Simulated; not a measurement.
The numbers below are computed, except where a source is named.
Fm2+, configuration [Rn] 5f10.75 7p1.25 (fractional occupations, a model configuration).

Level of theory: Dirac Kohn-Sham, PBEsol, spin-unpolarised, spherical densities, point nucleus; open shells are shared between the two j in proportion to 2j + 1 (a radial shooting solver on a logarithmic mesh with Libxc functionals).

Energy parts (eV):
total: -950050.22
kinetic: 1232136.00
electron-nucleus: -2514656.41
Hartree: 347501.85
exchange-correlation: -15031.65

Orbitals (lengths in bohr, moments of r in powers of bohr; <r^-3> diverges for s and p1/2; r(max) is where P^2 peaks):
orbital,occ.,eigenvalue (eV),<r>,<r^-3>,<r^2>,r(max)
1s1/2,2,-142548.3,0.01197,-,0.0002040,0.006888
2s1/2,2,-27523.05,0.04937,-,0.002965,0.04244
2p1/2,2,-26593.71,0.03949,-,0.002004,0.02951
2p3/2,4,-20740.40,0.05090,48030,0.003161,0.03956
3s1/2,2,-7143.734,0.1292,-,0.01929,0.1205
3p1/2,2,-6724.465,0.1208,-,0.01718,0.1110
3p3/2,4,-5346.258,0.1412,12360,0.02322,0.1308
3d3/2,4,-4711.138,0.1211,2220,0.01723,0.09984
3d5/2,6,-4446.827,0.1270,1619,0.01880,0.1049
4s1/2,2,-1922.334,0.2788,-,0.08796,0.2672
4p1/2,2,-1729.594,0.2760,-,0.08689,0.2626
4p3/2,4,-1355.333,0.3149,3416,0.1126,0.2999
4d3/2,4,-1057.947,0.3085,586.4,0.1096,0.2865
4d5/2,6,-991.6461,0.3196,414.7,0.1174,0.2968
4f5/2,6,-599.6433,0.3023,107.6,0.1062,0.2475
4f7/2,8,-581.2253,0.3076,99.48,0.1098,0.2519
5s1/2,2,-460.8037,0.5665,-,0.3590,0.5434
5p1/2,2,-381.5486,0.5837,-,0.3830,0.5548
5p3/2,4,-284.2921,0.6653,882.2,0.4970,0.6291
5d3/2,4,-169.9942,0.7265,130.1,0.5995,0.6655
5d5/2,6,-155.6036,0.7542,90.16,0.6460,0.6886
6s1/2,2,-83.6456,1.237,-,1.708,1.135
6p1/2,2,-59.6586,1.367,-,2.098,1.226
6p3/2,4,-43.7402,1.615,135.4,2.929,1.433
5f5/2,4.60714,-30.4203,1.042,12.96,1.311,0.8119
5f7/2,6.14286,-28.3115,1.073,11.62,1.395,0.8287
7p1/2,0.416667,-14.2689,3.597,-,14.41,3.253
7p3/2,0.833333,-12.2426,4.095,18.50,18.60,3.774

The highest occupied level is 7p3/2 at -12.243 eV. Summed over all electrons, <r^2> = 69.01 bohr^2, which gives a Langevin (diamagnetic) susceptibility term of -54.7 x 10^-6 cm^3/mol.

Time and hardware: the calculation behind this took 0.3 s (wall time) on one thread (processor not recorded).
